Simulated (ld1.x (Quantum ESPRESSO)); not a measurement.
## Scattering properties, PAW potential for C

```json
{
 "Element": "C (Z = 6)",
 "Generator": "ld1.x (Quantum ESPRESSO) 7.5",
 "Type": "PAW",
 "Functional": "LDA (PZ)",
 "Relativity": "non-relativistic",
 "Frozen core": "[He]",
 "Valence charge": "4",
 "Reference configuration": "2s2 2p2",
 "Partial waves": "2s (bound): rcut 1.15, rcutus 1.30 bohr; 2s channel at 2.15 Ry: rcut 1.15, rcutus 1.30 bohr; 2p (bound): rcut 2.20, rcutus 3.05 bohr; 2p channel at 2.7 Ry: rcut 2.20, rcutus 3.05 bohr",
 "Local potential": "all-electron potential smoothed inside 2.80 bohr (lloc = -1)",
 "Core correction": "Bessel-smoothed model core inside 1.10 bohr",
 "Augmentation charge": "PSQ, inside the norm-conserving radii"
}
```

The phase is arctan(r·u′/u) with u = r·R(r), unwrapped; energies in Ry, scanned from -3 to 5 Ry. A pole is an energy at which the radial function vanishes at the test radius. The pseudo phase is shifted by a multiple of π to meet the all-electron one at the reference energy, and phase errors are pseudo minus all-electron; the curves can meet again beyond the range given. Levels narrower than the energy grid can be missing from the lists of poles.

```csv
channel,radius (bohr),reference energy (Ry),"poles, all-electron","poles, pseudo",unbroken range about the reference energy with phases within 0.05 rad,phase error 1 Ry above the reference energy (rad)
s,3.29,-1.00,"-0.90, 2.47","-0.90, 2.47",below 4.4,+0.002
p,3.29,-0.40,"-0.24, 2.59","-0.24, 2.59",below 0.6,+0.044
```

The ghost test of this file was not conclusive. Its overlap operator is not positive definite in a basis up to 400 Ry (lowest eigenvalue s -12.23), so the file is unfit for use: the generalised eigenproblem breaks down once the basis is large enough, and its test numbers describe a broken file.

Phases in the s channel:

```csv
E (Ry),all-electron,pseudo
-3.00,1.382,1.382
-2.52,1.360,1.360
-2.04,1.326,1.326
-1.56,1.254,1.254
-1.08,-0.054,-0.053
-0.60,-1.787,-1.786
-0.12,-1.956,-1.954
0.36,-2.324,-2.318
0.84,-3.674,-3.664
1.32,-4.400,-4.398
1.80,-4.593,-4.593
2.28,-4.685,-4.685
2.76,-4.749,-4.748
3.24,-4.808,-4.806
3.72,-4.883,-4.876
4.20,-5.022,-4.994
4.68,-5.511,-5.293
```

Time and hardware: the run behind this needed 0.54 s (wall time) on one thread (processor not recorded).
